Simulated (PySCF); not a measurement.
Compound: C6H8FO2 (doublet state).
Atom-mapped SMILES: `[H]/[C:1]=[C:2](/[CH2:3][F:4])[CH2:5][O:6][C:7]([CH3:8])=[O:9]` (hydrogens: H10 on C1; H11, H12 on C3; H13, H14 on C5; H15, H16, H17 on C8)

Geometry (GFN2-xTB, Å), atoms numbered from 1 in this order:
```xyz
17
C6H8FO2 angstrom
C     -1.8402    0.8544    1.1228
C     -1.5308    0.1093    0.1133
C     -2.2024   -1.2061   -0.1964
F     -2.6609   -1.2228   -1.4942
C     -0.3763    0.4467   -0.8469
O      0.8383   -0.1115   -0.3687
C      1.5144    0.5923    0.5526
C      2.7700   -0.1269    0.9628
O      1.1530    1.6586    0.9718
H     -1.5190    1.7635    1.5721
H     -1.4859   -2.0320   -0.1104
H     -3.0650   -1.3756    0.4526
H     -0.5630   -0.0102   -1.8194
H     -0.2732    1.5319   -0.9345
H      2.7803   -0.2380    2.0444
H      2.8239   -1.0978    0.4814
H      3.6299    0.4762    0.6800
```

The hyperfine couplings belong to this conformer and change with its torsions.

The calculation used PySCF 2.14.0, UKS B3LYP, pcH-1 on C F H O, non-relativistic, mean-field spin-orbit, GIAO. The structure is a single GFN2-xTB conformer in the gas phase; no vibrational or solvent corrections. Couplings are sensitive to structure, and on GFN2-xTB geometries they can be far from those on DFT ones. Stability of the SCF solution: not tested.

The isotropic 13C couplings are +285.6, +74.0, +61.7, -14.7 MHz. Assign them to C1; C2; C3; C5.

```csv
site,a_iso (MHz),ρ(0) (bohr⁻³),position,distance from C1 (Å),spin population,largest |T| (MHz)
C1,+285.6,+0.2540,largest spin population,0.00,+1.04,143.7
C2,-14.7,-0.0131,1 bond from C1,1.29,-0.18,19.5
C3,+61.7,+0.0549,2 bonds from C1,2.47,+0.04,9.0
C5,+74.0,+0.0659,2 bonds from C1,2.49,+0.07,16.3
```

The isotropic 17O couplings are -4.3, +2.0 MHz. Assign them to O6; O9.

```json
{"site": "O6", "a_iso (MHz)": "+2.0", "ρ(0) (bohr⁻³)": "-0.0032", "position": "3 bonds from C1", "distance from C1 (Å)": "3.21", "spin population": "0.00", "largest |T| (MHz)": "2.6"}
{"site": "O9", "a_iso (MHz)": "-4.3", "ρ(0) (bohr⁻³)": "+0.0070", "position": "5 bonds from C1", "distance from C1 (Å)": "3.10", "spin population": "+0.01", "largest |T| (MHz)": "4.0"}
```

The isotropic 1H couplings, averaged over equivalent nuclei, are +45.8, +4.5, -3.6, 0.0 MHz. Assign them to H10; H11/H12; H13/H14; H15/H16/H17.

```
       site  a_iso (MHz)  ρ(0) (bohr⁻³)         position  distance from C1 (Å)  bound to  spin population there  largest |T| (MHz)
        H10        +45.8        +0.0102   1 bond from C1                  1.06        C1                  +1.04               40.9
    H11/H12         -3.6        -0.0008  3 bonds from C1                  2.89        C3                  +0.04                6.7
    H13/H14         +4.5        +0.0010  3 bonds from C1                  3.00        C5                  +0.07                6.2
H15/H16/H17          0.0         0.0000  6 bonds from C1                  5.14        C8                   0.00                1.1
```

ρ(0) is the spin density at the nucleus and T the dipolar tensor; entries for several nuclei are means. The largest Mulliken spin populations are on C1 (+1.04), C2 (-0.18) and C5 (+0.07). C1 is the only atom above +0.15. The positive populations add up to 1.18 and the negative ones to -0.18, together 2S = 1.

Examples of negative spin density at the nucleus (bohr⁻³): C2 (-0.0131), O6 (-0.0032) and F4 (-0.0022).

Means are taken over nuclei equivalent by connectivity, which assumes that they swap fast. The 1H value of +4.5 MHz is a mean of couplings from -6.8 to 15.9 MHz in this one geometry, not an average over conformers.

Time: 2.6 min wall (grids of density and orbitals included); peak memory 1.1 GiB. Hardware: one thread, Arm Neoverse N1 (aarch64) (shared host).
